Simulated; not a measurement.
A set of 12 reactions (group exchange), with CCSD(T)/CBS values in kJ/mol:

```json
{"reaction": "`F[C@@H]1[O][Ge@H]1[SiH3]` + `C=C(O)Cl` → `F[CH]1[O][GeH2]1` + `C=C(Cl)O[SiH3]`", "ΔE": "-59.2"}
{"reaction": "`[SiH3][AsH2]` + `CB1CC1` → `[AsH2]CB1CC1` + SiH₄", "ΔE": "39.0"}
{"reaction": "`[OH][SnH]([OH])[Cl]` + CH₄ → `[CH3][SnH]([OH])[OH]` + HCl", "ΔE": "108.0"}
{"reaction": "`BC(C)(F)[SiH3]` + SiH₄ → `BC(F)([SiH3])[SiH3]` + CH₄", "ΔE": "-51.6"}
{"reaction": "`CO[SiH](N)Cl` + `CC(=O)[SiH3]` → `CO[SiH]([SiH3])Cl` + `CC(N)=O`", "ΔE": "21.9"}
{"reaction": "`C=CC(=C)[SiH3]` + `CNB(C)C` → `CB(C)N[SiH3]` + `C=CC(=C)C`", "ΔE": "-92.2"}
{"reaction": "`[SeH][InH2]` + `O=[CH][GeH3]` → `O=[CH][GeH2][SeH]` + `[InH3]`", "ΔE": "67.6"}
{"reaction": "`CCCC(=O)O` + `C/C=C\\CC` → `C/C=C(/C)CC` + `CCC(=O)O`", "ΔE": "-13.3"}
{"reaction": "`[CH3][InH][Cl]` + `C=C(F)CCl` → `C=[C](F)[InH][CH3]` + `ClCCl`", "ΔE": "200.1"}
{"reaction": "`NC(F)CO` + CH₄ → `CCC(N)F` + H₂O", "ΔE": "-38.0"}
{"reaction": "`CC(Br)BS` + `C[SiH2]N` → `N[SiH2]CBS` + `CCBr`", "ΔE": "-17.2"}
{"reaction": "`CO/C(C)=C\\F` + `CBC=S` → `CB(C)C=S` + `CO/C=C/F`", "ΔE": "-32.3"}
```

Isolated molecules relaxed with PBE0-D4/def2-TZVP; ΔE leaves out vibrations. CCSD(T)/CBS is the MP2 limit (def2-TZVPP, def2-QZVPP) plus CCSD(T) − MP2 in def2-TZVPP, frozen cores. This one scheme is used for every species. Double bonds are as drawn, so ΔE can hold a change between cis and trans. Functionals use def2-TZVPP. B3LYP here is the variant with VWN-RPA as its local correlation; programs differ in this. Elements past krypton have def2 core potentials. For As, Br, Ge, In, Se, Sn outer-core shells are correlated without core-valence functions, which leaves a few kJ/mol of doubt a bond. Scalar relativity is left out up to krypton. Each species was taken in one conformer, which may not be the lowest.

**Question.** Give the mean, mean absolute and largest difference (level minus CCSD(T)/CBS, kJ/mol) for: PBE-D4, r2SCAN-D4, PBE0-D4, r2SCAN, PBE0, B3LYP, MP2/def2-TZVPP, CCSD/def2-TZVPP, CCSD(T)/def2-TZVPP, HF/def2-QZVPP, SCS-MP2/def2-QZVPP, HF/CBS(def2), MP2/CBS(def2), CCSD/CBS(def2). (An estimate is asked.)

**Answer.** The program gave:
| level | mean | mean absolute | largest |
| --- | --- | --- | --- |
| PBE-D4 | 0.8 | 8.5 | -26.4 |
| r2SCAN-D4 | 1.4 | 5.8 | -16.2 |
| PBE0-D4 | 0.6 | 6.8 | -24.3 |
| r2SCAN | 1.8 | 5.9 | -16.1 |
| PBE0 | 1.7 | 7.3 | -24.3 |
| B3LYP | 2.1 | 5.0 | 14.8 |
| MP2/def2-TZVPP | -1.9 | 2.7 | -8.5 |
| CCSD/def2-TZVPP | -0.9 | 2.4 | -5.7 |
| CCSD(T)/def2-TZVPP | -1.1 | 2.6 | -6.0 |
| HF/def2-QZVPP | 2.0 | 10.2 | 24.5 |
| SCS-MP2/def2-QZVPP | -0.9 | 2.5 | -9.7 |
| HF/CBS(def2) | 2.0 | 10.2 | 24.5 |
| MP2/CBS(def2) | -0.9 | 2.8 | -5.2 |
| CCSD/CBS(def2) | 0.1 | 1.6 | 4.2 |

The largest T1 diagnostic in the set is 0.019, for `CBC=S` (customary mark 0.02).

CCSD(T)/CBS is a level of theory with its own doubt, and the functionals carry their triple-zeta basis error, so these figures describe this set and don't rank the functionals.

Wall-clock times of runs on species here (2 to 18 atoms): PBE-D4/def2-TZVPP single point (45 runs), 0.25 to 12 s each on 2 to 4 threads, plus one NVIDIA H100 GPU for 3 of the runs; PBE0-D4/def2-TZVPP single point (45 runs), 0.2 to 12 s each on 2 to 4 threads, plus one NVIDIA H100 GPU for 3 of the runs; CCSD(T)/def2-QZVPP single point (7 runs), 0.95 to 33 s each on 2 to 4 threads, plus one NVIDIA H100 GPU for one of the runs; MP2/def2-QZVPP single point (38 runs), 5.5 to 65 s each on 2 to 4 threads, plus one NVIDIA H100 GPU for 3 of the runs; CCSD(T)/def2-TZVPP single point (45 runs), 0.25 s to 15 min each on 2 to 4 threads, plus one NVIDIA H100 GPU for 3 of the runs; PBE0-D4/def2-TZVP vibrational analysis (32 runs), 0.8 s to 6.2 min each on 2 to 4 threads. They ran on various AMD EPYC, Arm Neoverse and Intel Xeon processors (where recorded). Some hosts and some GPUs were shared with other jobs. The program was a development build.
